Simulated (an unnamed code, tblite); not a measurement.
Cost and result up the ladder for TaCpOCl2 (C₅H₅Cl₂OTa) (14 atoms). Charge 0, multiplicity 1. Geometry: PBE-D4/def2-SVP.

```xyz
14

Ta   -0.8290    0.7915    0.7553
C    -0.2992   -1.1264   -0.9422
C     0.3697   -1.3929    0.2835
C     1.2995   -0.3303    0.5293
C     1.1939    0.6011   -0.5497
C     0.1885    0.1163   -1.4450
H    -1.1072   -1.7257   -1.3808
H     0.1931   -2.2519    0.9421
H     1.9702   -0.2392    1.3931
H     1.7657    1.5312   -0.6548
H    -0.1495    0.6183   -2.3597
O    -0.1550    2.1238    1.6481
Cl   -1.9575   -0.4751    2.3634
Cl   -2.4832    1.7593   -0.5826
```

The unnamed code on 4 threads of Arm Neoverse V1 on a shared host; xTB runs through tblite. Times are rough, summed over both states, and most runs start from the orbitals of an earlier one. PBE0-D4/def2-TZVP serves as the yardstick here, not as an exact answer. The other state is a doublet.

In the def2 sets Ta takes a core potential; there is no spin–orbit coupling. The xTB rows come from tblite. LC-ωPBE has ω = 0.4 bohr⁻¹.

Raw xTB energies of ions are shifted by several eV.

```json
{"level": "GFN1-xTB", "functions": "61"}
{"level": "GFN2-xTB", "functions": "56"}
{"level": "PBE-D4/def2-TZVP", "functions": "330", "wall time": "24 s"}
{"level": "PBE0-D4/def2-TZVP", "functions": "330", "wall time": "56 s"}
{"level": "LC-ωPBE/def2-TZVP (with forces)", "functions": "330", "wall time": "58 s"}
```

Question: Estimate what each level gives for the vertical IE (eV).

Answer: 
| level | vertical IE (eV) | difference from PBE0-D4/def2-TZVP (eV) |
| --- | --- | --- |
| GFN1-xTB | 14.53 | 5.06 |
| GFN2-xTB | 13.76 | 4.29 |
| PBE-D4/def2-TZVP | 9.18 | -0.29 |
| PBE0-D4/def2-TZVP | 9.47 | 0.00 |
| LC-ωPBE/def2-TZVP (with forces) | 9.82 | 0.35 |
